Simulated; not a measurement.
Reactions of C$_{3}$H$_{9}$BO (`BCC(C)O`).

Calculated with an electronic-structure code (gas phase, PBE0-D4/def2-TZVP geometries, no zero-point term in ΔE). CCSD(T)/CBS is the MP2 limit (def2-TZVPP, def2-QZVPP) plus CCSD(T) − MP2 in def2-TZVPP, frozen cores. This one scheme is used for every species. One conformer a species, not always the lowest.

(1) Order these by ΔE at CCSD(T)/CBS, lowest first. (Estimate.)
A. `BCC(C)O` + `N[SiH](O)Cl` → `CO[SiH](N)Cl` + `BCCO`
B. `BCC(C)O` + `CB(O)S` → `COB(C)S` + `BCCO`
C. `BCC(C)O` + `BNC` → `BCN(B)C` + `CCO`
D. `BCC(C)O` + H–F → `CC(O)F` + `BC`

Largest T1 diagnostic: 0.013, for `BCN(B)C`.

## Answers

(1) D (+0.9 kcal/mol), C (+10.7 kcal/mol), B (+16.0 kcal/mol), A (+18.2 kcal/mol).

Wall times of runs on species here: CCSD(T)/def2-TZVPP single point (12 runs), 0.25 s to 2.9 min each. They ran on 2 to 4 threads of various AMD EPYC, Arm Neoverse and Intel Xeon processors (where recorded). Some shared hosts; development build.
